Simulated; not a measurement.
Reactions of `C[SiH](O)P`.

Isolated molecules relaxed with PBE0-D4/def2-TZVP; ΔE leaves out vibrations. CCSD(T)/CBS is the MP2 limit (def2-TZVPP, def2-QZVPP) plus CCSD(T) − MP2 in def2-TZVPP, frozen cores. This one scheme is used for every species. Functionals use def2-TZVPP. B3LYP here is the variant with VWN-RPA as its local correlation; programs differ in this. For Ge, Se outer-core shells are correlated without core-valence functions, which leaves a few kJ/mol of doubt a bond. Scalar relativity is left out up to krypton. One conformer a species, not always the lowest.

```csv
reaction,CCSD(T)/CBS(def2) (kcal/mol)
`C[SiH](O)P` + `O[SiH2]F` → `F[SiH2]OP` + `C[SiH2]O`,?
`C[SiH](O)P` + `N=C(F)F` → `FC(F)=NP` + `C[SiH2]O`,12.2
`C[SiH](O)P` + `C[SeH]` → `C[Se]P` + `C[SiH2]O`,0.5
`C[SiH](O)P` + H₂Se → `P[SeH]` + `C[SiH2]O`,1.8
`C[SiH](O)P` + `[OH][GeH2][OH]` → `C[SiH](O)[O][GeH2][OH]` + PH₃,-28.6
`C[SiH](O)P` + ethylene → `C=C[SiH](C)O` + PH₃,4.0
`C[SiH](O)P` + `O[SiH](O)F` → `C[Si@H](O)O[Si@@H](O)F` + PH₃,?
`C[SiH](O)P` + `[F][AlH2]` → `[F][AlH][PH2]` + `C[SiH2]O`,-6.4
`C[SiH](O)P` + `BC#C` → `C#CBP` + `C[SiH2]O`,-1.6
`C[SiH](O)P` + NH₃ → `C[SiH](N)O` + PH₃,?
```

(1) Fill in the missing values. (Estimate.)

Largest T1 diagnostic: 0.017, for `C#CBP`.

## Answers

(1) The calculation gave: `C[SiH](O)P` + `O[SiH2]F` → `F[SiH2]OP` + `C[SiH2]O`: +9.6 kcal/mol; `C[SiH](O)P` + `O[SiH](O)F` → `C[Si@H](O)O[Si@@H](O)F` + PH₃: -28.4 kcal/mol; `C[SiH](O)P` + NH₃ → `C[SiH](N)O` + PH₃: -10.5 kcal/mol.

Wall times of runs on species here (3 to 14 atoms): PBE0-D4/def2-TZVPP single point (23 runs), 0.3 to 10 s each on 2 to 4 threads, plus one NVIDIA H100 GPU for 2 of the runs; PBE0-D4/def2-TZVP vibrational analysis (19 runs), 3 s to 5.1 min each on 2 to 4 threads. They ran on various AMD EPYC, Arm Neoverse and Intel Xeon processors (where recorded). Some hosts and some GPUs were shared, so the times are rough. The program was a development build.
